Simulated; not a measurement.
The same atomization along the group B, Ga, In.

Program: an electronic-structure code. Geometries: PBE0-D4/def2-TZVP. ΔE: electronic, gas phase. CCSD(T)/CBS is the MP2 limit (def2-TZVPP, def2-QZVPP) plus CCSD(T) − MP2 in def2-TZVPP, frozen cores. This one scheme is used for every species, atoms too. Open shells (•) are unrestricted, without spin–orbit coupling. Spin–orbit coupling would lower the free atoms: a little for B, C, Cl; clearly for Ga, Se; strongly for In. Elements past krypton have def2 core potentials. Bonds to Ga, In, Se are less sure, by a few kJ/mol each and by 10 to 20 or more in all where they break to atoms, as the def2 sets lack core-valence functions. Scalar relativity is left out up to krypton. Each species was taken in one conformer, which may not be the lowest.

| reaction | CCSD(T)/def2-SVP (eV) | CCSD(T)/CBS(def2) (eV) |
| --- | --- | --- |
| `C[Se]BCl` → C• + Cl• + 4 H• + B• + Se• | 27.26 | 28.75 |
| `C[Se][GaH][Cl]` → C• + Cl• + 4 H• + Ga• + Se• | 24.24 | 25.88 |
| `C[Se][InH][Cl]` → C• + Cl• + 4 H• + In• + Se• | 23.11 | 24.92 |

Largest T1 diagnostic: 0.015, for In•.

For atomizations the MP2-based limit and the directly extrapolated one differ by several kJ/mol either way, and by 10 to 25 for some Ge, Se and Sn compounds, so smaller differences from it don't rank the levels.

Wall-clock times of runs on species here (8 atoms): PBE0-D4/def2-TZVPP single point (3 runs), 2.4 to 6 s each on 2 to 4 threads; PBE0-D4/def2-TZVP vibrational analysis (3 runs), 91 s to 2.7 min each on 2 to 4 threads, plus one NVIDIA H100 GPU for one of the runs. They ran on AMD EPYC 7R13 or Arm Neoverse V1 (where recorded). Some hosts and some GPUs were shared, and the program was a development build.
